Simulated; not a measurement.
The mendelevium ion Md9+, configuration [Rn] 5f6.

All-electron calculation, non-relativistic Kohn-Sham, LB94 model potential, spin-polarised, spherical densities, point nucleus; open shells are filled with parallel spins first (spin-orbit coupling, left out, can overturn this in heavy ions); relativity is left out, which matters for an element this heavy. Program: a radial shooting solver on a logarithmic mesh with Libxc functionals.

Energy parts (eV):
| part | energy |
|---|---|
| kinetic | 872364.60 |
| electron-nucleus | -2054047.75 |
| Hartree | 324260.08 |
(The LB94 potential has no energy functional, so no total or exchange-correlation energy is given.)

Orbitals (lengths in bohr, moments of r in powers of bohr; r(max) is where P^2 peaks; r(90%) holds 90 % of the orbital's charge):
| orbital | occ. | eigenvalue (eV) | r(90%) | r(max) |
|---|---|---|---|---|
| 1s up | 1 | -122373.2 | 0.0266 | 0.009937 |
| 1s down | 1 | -122373.2 | 0.0266 | 0.009937 |
| 2s up | 1 | -21789.52 | 0.0954 | 0.05360 |
| 2s down | 1 | -21789.60 | 0.0954 | 0.05360 |
| 2p up | 3 | -21162.68 | 0.0845 | 0.04142 |
| 2p down | 3 | -21162.73 | 0.0845 | 0.04142 |
| 3s up | 1 | -5798.090 | 0.224 | 0.1440 |
| 3s down | 1 | -5797.268 | 0.224 | 0.1440 |
| 3p up | 3 | -5482.660 | 0.216 | 0.1346 |
| 3p down | 3 | -5481.971 | 0.216 | 0.1346 |
| 3d up | 5 | -4890.791 | 0.193 | 0.1045 |
| 3d down | 5 | -4890.422 | 0.193 | 0.1044 |
| 4s up | 1 | -1664.520 | 0.458 | 0.3106 |
| 4s down | 1 | -1664.283 | 0.459 | 0.3107 |
| 4p up | 3 | -1513.341 | 0.460 | 0.3064 |
| 4p down | 3 | -1513.047 | 0.460 | 0.3065 |
| 4d up | 5 | -1229.725 | 0.460 | 0.2926 |
| 4d down | 5 | -1229.261 | 0.461 | 0.2928 |
| 4f up | 7 | -833.3407 | 0.448 | 0.2429 |
| 4f down | 7 | -832.5234 | 0.449 | 0.2430 |
| 5s up | 1 | -494.2983 | 0.904 | 0.6199 |
| 5s down | 1 | -492.3045 | 0.902 | 0.6190 |
| 5p up | 3 | -431.6528 | 0.938 | 0.6334 |
| 5p down | 3 | -429.4723 | 0.935 | 0.6323 |
| 5d up | 5 | -319.3255 | 1.02 | 0.6641 |
| 5d down | 5 | -316.7597 | 1.02 | 0.6624 |
| 5f up | 6 | -180.6311 | 1.25 | 0.7373 |
| 5f down | 0 | -177.4695 | 1.25 | 0.7333 |
| 6s up | 1 | -180.5440 | 1.79 | 1.230 |
| 6s down | 1 | -177.1858 | 1.81 | 1.234 |
| 6p up | 3 | -158.3463 | 1.91 | 1.302 |
| 6p down | 3 | -155.3436 | 1.94 | 1.310 |

The highest occupied level is 6p down at -155.34 eV. The configuration is held as typed, so some empty levels lie below it. Spin moment in Bohr magnetons: 6.

Time and hardware: the calculation behind this took 0.3 s (wall time) on one thread (processor not recorded).
